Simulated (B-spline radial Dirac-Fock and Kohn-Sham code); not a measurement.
Magnetic form factor of the 5f shell of Am⁹⁺

System: americium as Am⁹⁺, [Xe] 4f14 5d10 5f3 6s2 6p3.

Input of the calculation (task.json; shells as n, l, electrons):

```json
{"items": [{
  "Z": 95,
  "q": 9,
  "cfg": [[1, 0, 2], [2, 0, 2], [2, 1, 6], [3, 0, 2], [3, 1, 6], [3, 2, 10], [4, 0, 2], [4, 1, 6], [4, 2, 10], [4, 3, 14], [5, 0, 2], [5, 1, 6], [5, 2, 10], [5, 3, 3], [6, 0, 2], [6, 1, 3]],
  "A": 243,
  "rrms": 5.9048,
  "do": ["scatter"],
  "s": [0.0, 0.05, 0.1, 0.15, 0.2, 0.25, 0.3, 0.35, 0.4, 0.45, 0.5, 0.6, 0.7, 0.8, 0.9, 1.0, 1.1, 1.2, 1.4, 1.6, 1.8, 2.0, 2.5, 3.0, 3.5, 4.0, 5.0, 6.0],
  "pz": [0, 0.1, 0.2, 0.3, 0.4, 0.5, 0.6, 0.8, 1.0, 1.2, 1.4, 1.6, 1.8, 2.0, 2.5, 3.0, 4.0, 5.0, 7.0, 10.0, 15.0, 20.0, 30.0, 40.0, 60.0, 100.0],
  "hv_scatter": [1000, 5000, 10000, 17479.3, 50000, 100000, 200000, 500000]
}]}
```

Launch: `python xray_run.py task.json out`

These are calculated numbers from a radial B-spline solver; the model is configuration-average Dirac-Fock orbitals. ⟨j_K⟩ is the integral of the 5f radial density with the spherical Bessel function j_K(4πsr), s = sin θ/λ.

```
s (Å⁻¹)     ⟨j0⟩     ⟨j2⟩    ⟨j4⟩    ⟨j6⟩
      0   1.0000   0.0000  0.0000  0.0000
   0.05   0.9771   0.0091  0.0000  0.0000
    0.1   0.9115   0.0347  0.0005  0.0000
   0.15   0.8113   0.0723  0.0023  0.0000
    0.2   0.6884   0.1153  0.0066  0.0002
   0.25   0.5556   0.1572  0.0142  0.0008
    0.3   0.4248   0.1923  0.0253  0.0021
   0.35   0.3054   0.2168  0.0394  0.0044
    0.4   0.2035   0.2290  0.0554  0.0079
   0.45   0.1218   0.2294  0.0719  0.0130
    0.5   0.0605   0.2195  0.0873  0.0193
    0.6  -0.0092   0.1789  0.1106  0.0348
    0.7  -0.0287   0.1273  0.1200  0.0510
    0.8  -0.0219   0.0792  0.1161  0.0644
    0.9  -0.0056   0.0417  0.1028  0.0728
      1   0.0107   0.0165  0.0845  0.0757
    1.1   0.0229   0.0019  0.0650  0.0736
    1.2   0.0299  -0.0046  0.0469  0.0679
    1.4   0.0314  -0.0037  0.0194  0.0507
    1.6   0.0239   0.0038  0.0044  0.0327
```

Radial moments of the shell: ⟨r²⟩ = 1.255, ⟨r⁴⟩ = 2.525, ⟨r⁶⟩ = 7.534 in powers of bohr.
